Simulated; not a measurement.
Values are calculated unless marked as measured or tabulated.
Ni+, 27 electrons, occupied as [Ar] 3d9.

Code: a radial shooting solver on a logarithmic mesh with Libxc functionals. Model: scalar-relativistic Kohn-Sham, SCAN, spin-polarised, spherical densities, finite nucleus; open shells are filled with parallel spins first; meta-GGA in the generalised Kohn-Sham scheme; Fermi nuclear charge, rms radius 3.7757 fm.

Energy parts (hartree):
part                       energy
total                 -1520.69040
kinetic                1541.82842
electron-nucleus      -3646.46617
Hartree                 647.65650
exchange-correlation    -63.70914

Orbitals (lengths in bohr, moments of r in powers of bohr; <r^-3> diverges for s and p1/2; r(90%) holds 90 % of the orbital's charge):
\begin{tabular}{lrrrrrr}
orbital & occ. & eigenvalue (hartree) & <r^4> & <1/r> & <r^-3> & r(90%) \\ \hline
1s up & 1 & -302.8932 & 0.00003995 & 28.09 & - & 0.0966 \\
1s down & 1 & -302.8931 & 0.00003995 & 28.09 & - & 0.0966 \\
2s up & 1 & -36.57282 & 0.008691 & 6.087 & - & 0.379 \\
2s down & 1 & -36.54548 & 0.008670 & 6.090 & - & 0.378 \\
2p up & 3 & -31.41114 & 0.006564 & 5.958 & 624.9 & 0.352 \\
2p down & 3 & -31.39081 & 0.006544 & 5.961 & 625.5 & 0.352 \\
3s up & 1 & -4.36713 & 0.6631 & 1.909 & - & 1.11 \\
3s down & 1 & -4.31503 & 0.6674 & 1.905 & - & 1.11 \\
3p up & 3 & -2.85561 & 0.9401 & 1.756 & 77.90 & 1.21 \\
3p down & 3 & -2.80404 & 0.9517 & 1.752 & 77.43 & 1.22 \\
3d up & 5 & -0.49695 & 6.907 & 1.319 & 6.531 & 1.88 \\
3d down & 4 & -0.45150 & 8.215 & 1.297 & 6.348 & 1.95 \\
\end{tabular}

The highest occupied level is 3d down at -12.286 eV. Summed over all electrons, <r^2> = 20.17 bohr^2, which gives a Langevin (diamagnetic) susceptibility term of -16 x 10^-6 cm^3/mol. Spin moment in Bohr magnetons: 1. The density falls to 0.001 e/bohr^3 at r = 3.35 bohr. The spin density at the nucleus is -0.3204 e/bohr^3 (1s -0.0076, 2s -0.8624, 3s 0.5496). The electron density at the nucleus is 1.975e+04 e/bohr^3 (large components only). For comparison, the ionisation energy in NIST's Atomic Spectra Database is 18.169 eV (measured). In exact Kohn-Sham theory the highest level is minus the ionisation energy, but local and semilocal functionals leave it too shallow, through self-interaction and a potential that decays too fast; potentials with the right tail come closer.

The run behind this took 0.17 s on one thread (processor not recorded).
